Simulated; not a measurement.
## Which isomer of CH3FSn gives these data?

These gas-phase data were calculated for one isomer of CH3FSn at B3LYP-D3(BJ)/def2-SVP (harmonic, unscaled wavenumbers; equilibrium rotational constants with average atomic masses):

```
rotational constants            : 23.27, 3.289, 3.05 GHz
all wavenumbers above 1500 cm⁻¹ : 3152, 3064, 1674
```

Candidates:

(1) `[CH3][Sn][F]`, a singlet
(2) `F[CH2][SnH]`, a singlet

Q: Which candidate do the data belong to?

A: Candidate (2). The band at 1674 cm⁻¹ lies where the Sn–H stretch is expected; (1) has no mode between 1650 and 2000 cm⁻¹.

The same quantities for all candidates:

```
     rotational constants (GHz)  wavenumbers above 1500 cm⁻¹  E above the lowest, B3LYP-D3(BJ)/def2-SVP (kcal/mol)
(1)          8.71, 5.991, 3.631             3140, 3101, 3010                                                   0.0
(2)          23.27, 3.289, 3.05             3152, 3064, 1674                                                  49.4
```

Harmonic stretches to hydrogen usually lie a few per cent above observed fundamentals. Each candidate is one conformer. Atoms past krypton carry core potentials. Programs: an electronic-structure code.

Cost: 5 timed runs behind this (inputs of 6 atoms) needed 39 s to 3.4 min of wall time each (median 3.1 min), on one thread of AMD EPYC (Zen 3). Launch command: `dft run input.yaml --threads 1 --pin off --max-ram 2610MiB --events-out events.jsonl --progress --plain --runs-dir runs`. The hosts were shared, so the times are rough. The program was a development build.
